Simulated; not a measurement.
Values are calculated unless marked as measured or tabulated.
All-electron atom: the darmstadtium ion Ds78+ in [Ar] 3d10 4s2 4p2. Code: a radial shooting solver on a logarithmic mesh with Libxc functionals. Model: scalar-relativistic Kohn-Sham, BLYP, spin-polarised, spherical densities, point nucleus; open shells are filled with parallel spins first (spin-orbit coupling, left out, can overturn this in heavy ions).

Normalised radial functions P(r) = r R(r), r in bohr:

```
   r/bohr * 3d down (the largest magnitude, 3.16, reaches the edge; | marks zero)
  0.00092 *
 0.001308 *
  0.00186 *
 0.002645 *
 0.003761 *
 0.005348 *
 0.007604 |*
  0.01081 | *
  0.01537 |   *
  0.02204 |        *
  0.03133 |                  *
  0.04455 |                               *
  0.06335 |                                               *
  0.09007 |                                                      *
   0.1281 |                                             *
   0.1821 |                       *
    0.259 |      *
   0.3682 |*
   0.5236 *
   0.7444 *
```

3d down: eigenvalue -11289.4 eV, 0 radial nodes, <r> = 0.108 bohr, 90 % of the charge inside 0.165 bohr.

Cost: the run behind this needed 0.24 s of wall time on one thread (processor not recorded).
